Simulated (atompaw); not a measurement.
PBE PAW (atompaw) dataset for Ti, scalar-relativistic all-electron reference.

Input for atompaw 4.2.0.5:

```
Ti 22
GGA-PBE scalarrelativistic loggrid 1500 logderivrange -2 5 176
4 4 3 0 0 0
4 1 0
3 2 2
0 0 0
c
c
c
v
c
c
v
v
2
2.85 2.45 2.25 1.60
y
0.5
n
y
4.95
n
y
1.9
n
custom polynom gramschmidtortho gaussian
bessel
2.85
2.85
2.85
2.85
2.80
2.80
PWSCFOUT
UPFDX 0.0125d0 UPFXMIN -7.d0 UPFZMESH 22.d0
END
```

Command:

```bash
atompaw < Ti.input > Ti.log
```

The program printed (summary file):

```
Completed calculations for Ti (AE)

 Exchange-correlation type: GGA, Perdew-Burke-Ernzerhof

 Radial integration grid is logarithmic
 r0 =   3.7230371E-04 h =   8.1906817E-03   n =      1500 rmax =   8.0000000E+01

 Scalar relativistic calculation

 AEatom converged in  36 iterations
   nz     =  22.00
   delta  =       5.338054491507E-17

 All Electron Orbital energies:
  n  l      occupancy      energy
  1  0      2.0000000E+00 -3.5785631E+02
  2  0      2.0000000E+00 -3.9464124E+01
  3  0      2.0000000E+00 -4.6034803E+00
  4  0      2.0000000E+00 -3.2831708E-01
  2  1      6.0000000E+00 -3.2652444E+01
  3  1      6.0000000E+00 -2.8562192E+00
  4  1      0.0000000E+00 -1.0776575E-01
  3  2      2.0000000E+00 -3.1302195E-01

 Total energy
   Total                    :    -1707.12891709136329

 ---
 Completed calculations for Ti (SC)

 Exchange-correlation type: GGA, Perdew-Burke-Ernzerhof

 Radial integration grid is logarithmic
 r0 =   3.7230371E-04 h =   8.1906817E-03   n =      1500 rmax =   8.0000000E+01

 Scalar relativistic calculation

 SCatom converged in   4 iterations
   nz     =  22.00
   delta  =       4.415000191193E-17

 Valence Electron Orbital energies:
  n  l      occupancy      energy
   4  0      2.0000000E+00 -3.2831708E-01
   4  1      0.0000000E+00 -1.0776575E-01
   3  2      2.0000000E+00 -3.1302195E-01

 Total energy
   Total                    :    -1707.12891709175938
   Valence                  :      -87.09630341435587

 PAW parameters:
       lmax =            2
         rc =    2.8527782208069796
        irc =         1093
   rc_shape =    2.4616708612179115
    rc_vloc =    2.2680503935077647
    rc_core =    1.6077642859252728
   Vloc: truncated form - Vps(r)=A.sin(qr)/r for r<rc
   Projector type: polynomial pseudization + Gram-Schmidt ortho.
   Gaussian compensation charge shape with gausstol =   1.0000E-04

 Number of basis functions     6
 No.   n  nodes  l      Energy         Cp coeff         Occ
  1    4    3    0   -0.3283171E+00  0.1000000E+01  0.2000000E+01
  2  999    4    0    0.5000000E+00  0.6593837E-02  0.0000000E+00
  3    4    2    1   -0.1077658E+00  0.1000000E+01  0.0000000E+00
  4  999    3    1    0.4950000E+01  0.2339517E+00  0.0000000E+00
  5    3    0    2   -0.3130219E+00  0.1000000E+01  0.2000000E+01
  6  999    1    2    0.1900000E+01 -0.7650003E-02  0.0000000E+00

 Eigenvalues of overlap operator (in the basis of projectors):
    1        6.32148052E-02
    2        8.38195927E-02
    3        1.67438532E-01
    4        2.71478225E+00
    5        1.64523960E+01
    6        6.03017971E+01

 Orbital leakage outside PAW augmentation regions
   orb  is_core?  %out_of_sphere
   1 0    T           0.00
   2 0    T           0.00
   3 0    T           0.06
   4 0    F          66.00
   2 1    T           0.00
   3 1    T           0.29
   4 1    F          86.71
   3 2    F          10.54

 Summary of PAW energies
   Total valence energy     :    -87.09631510056592
   Smooth energy            :      4.55488703045832
   One center               :    -91.65120213102423
   Smooth kinetic           :      2.09110228451163
   Vloc energy              :      0.47357891964979
   Smooth exch-corr         :     -7.38860327746588
   One-center xc            :    -76.45082495899118
```

The run took about 5.1 s on one core of a shared server CPU.
